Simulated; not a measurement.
Results of a calculation; reference values are marked as such.
All-electron atom: a nucleus of charge 103.4 with 102 electrons in [Rn] 5f14 7s2.

Code: a radial shooting solver on a logarithmic mesh with Libxc functionals. Model: scalar-relativistic Kohn-Sham, PBE, spin-unpolarised, spherical densities, finite nucleus; Fermi nuclear charge, rms radius 5.95 fm (estimated from 0.836 A^(1/3) + 0.57 fm).

Energy parts (hartree):
total: -37877.0695
kinetic: 47197.8947
electron-nucleus: -98287.0724
Hartree: 13797.9883
exchange-correlation: -585.8801

Orbitals (lengths in bohr, moments of r in powers of bohr; <r^-3> diverges for s and p1/2; r(max) is where P^2 peaks; r(90%) holds 90 % of the orbital's charge):
[
 {"orbital": "1s", "occ.": "2", "eigenvalue (hartree)": "-5707.503", "<1/r>": "154.3", "r(max)": "0.006436", "<r^-3>": "-", "r(90%)": "0.0213"},
 {"orbital": "2s", "occ.": "2", "eigenvalue (hartree)": "-1119.058", "<1/r>": "36.45", "r(max)": "0.03988", "<r^-3>": "-", "r(90%)": "0.0749"},
 {"orbital": "2p", "occ.": "6", "eigenvalue (hartree)": "-884.6970", "<1/r>": "28.14", "r(max)": "0.03548", "<r^-3>": "79520", "r(90%)": "0.0757"},
 {"orbital": "3s", "occ.": "2", "eigenvalue (hartree)": "-293.0366", "<1/r>": "13.24", "r(max)": "0.1140", "<r^-3>": "-", "r(90%)": "0.182"},
 {"orbital": "3p", "occ.": "6", "eigenvalue (hartree)": "-229.6281", "<1/r>": "10.96", "r(max)": "0.1200", "<r^-3>": "20220", "r(90%)": "0.195"},
 {"orbital": "3d", "occ.": "10", "eigenvalue (hartree)": "-184.3361", "<1/r>": "10.00", "r(max)": "0.09874", "<r^-3>": "1984", "r(90%)": "0.185"},
 {"orbital": "4s", "occ.": "2", "eigenvalue (hartree)": "-79.87236", "<1/r>": "5.806", "r(max)": "0.2527", "<r^-3>": "-", "r(90%)": "0.377"},
 {"orbital": "4p", "occ.": "6", "eigenvalue (hartree)": "-59.26884", "<1/r>": "4.918", "r(max)": "0.2762", "<r^-3>": "5648", "r(90%)": "0.418"},
 {"orbital": "4d", "occ.": "10", "eigenvalue (hartree)": "-42.00401", "<1/r>": "4.428", "r(max)": "0.2786", "<r^-3>": "516.5", "r(90%)": "0.441"},
 {"orbital": "4f", "occ.": "14", "eigenvalue (hartree)": "-24.93274", "<1/r>": "4.085", "r(max)": "0.2371", "<r^-3>": "120.1", "r(90%)": "0.440"},
 {"orbital": "5s", "occ.": "2", "eigenvalue (hartree)": "-19.10537", "<1/r>": "2.708", "r(max)": "0.5106", "<r^-3>": "-", "r(90%)": "0.748"},
 {"orbital": "5p", "occ.": "6", "eigenvalue (hartree)": "-12.43038", "<1/r>": "2.276", "r(max)": "0.5751", "<r^-3>": "1500", "r(90%)": "0.860"},
 {"orbital": "5d", "occ.": "10", "eigenvalue (hartree)": "-6.42020", "<1/r>": "1.918", "r(max)": "0.6384", "<r^-3>": "116.3", "r(90%)": "1.01"},
 {"orbital": "6s", "occ.": "2", "eigenvalue (hartree)": "-3.13694", "<1/r>": "1.152", "r(max)": "1.061", "<r^-3>": "-", "r(90%)": "1.65"},
 {"orbital": "6p", "occ.": "6", "eigenvalue (hartree)": "-1.58845", "<1/r>": "0.8757", "r(max)": "1.300", "<r^-3>": "228.6", "r(90%)": "2.14"},
 {"orbital": "5f", "occ.": "14", "eigenvalue (hartree)": "-0.95990", "<1/r>": "1.373", "r(max)": "0.7539", "<r^-3>": "15.40", "r(90%)": "1.53"},
 {"orbital": "7s", "occ.": "2", "eigenvalue (hartree)": "-0.54474", "<1/r>": "0.4138", "r(max)": "2.671", "<r^-3>": "-", "r(90%)": "4.35"}
]

The highest occupied level is 7s at -14.823 eV. The density falls to 0.001 e/bohr^3 at r = 4.43 bohr. Summed over all electrons, <r^2> = 66.07 bohr^2, which gives a Langevin (diamagnetic) susceptibility term of -52.3 x 10^-6 cm^3/mol. The electron density at the nucleus is 1.848e+07 e/bohr^3 (large components only).

Time and hardware: the calculation behind this needed 0.2 s of wall time on one thread (processor not recorded).
